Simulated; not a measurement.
Reactions of C2H3BOSe (`BOC=C=[Se]`).

Calculated with an electronic-structure code (gas phase, PBE0-D4/def2-TZVP geometries, no zero-point term in ΔE). CBS: MP2 limit from def2 TZ/QZ plus the TZ coupled-cluster correction, frozen cores. This one scheme is used for every species, atoms too. No spin–orbit coupling; open shells (•) take unrestricted orbitals. Spin–orbit coupling would lower the free atoms: a little for B, C, O; clearly for Se. For Se outer-core shells are correlated without core-valence functions, so the limit isn't a true one: a few kJ/mol of doubt a bond, and 10 to 20 or more in all where bonds break to atoms. Scalar relativity is left out up to krypton. Each species was taken in one conformer, which may not be the lowest.

(1) Order these by ΔE at CCSD(T)/CBS, lowest first. (Best estimate.)
A. `BOC=C=[Se]` → B• + 2 C• + 3 H• + O• + Se•
B. `BOC=C=[Se]` + H₂S → `SC=C=[Se]` + `BO`
C. `BOC=C=[Se]` + H₂ → `C=C=[Se]` + `BO`
D. `BOC=C=[Se]` → `C=C1OB1[SeH]`

Largest T1 diagnostic: 0.017, for `BOC=C=[Se]`.

Results:

(1) C (-30.8 kcal/mol), D (-23.9 kcal/mol), B (-13.9 kcal/mol), A (+752.6 kcal/mol).

Wall times of runs on species here (2 to 8 atoms): PBE0-D4/def2-TZVP relaxation (7 runs), 0.15 to 58 s each on 2 to 4 threads; PBE0-D4/def2-TZVP vibrational analysis (5 runs), 0.15 s to 1.9 min each on 2 threads. The processor was Arm Neoverse V1 (where recorded). Some hosts were shared, and the program was a development build.
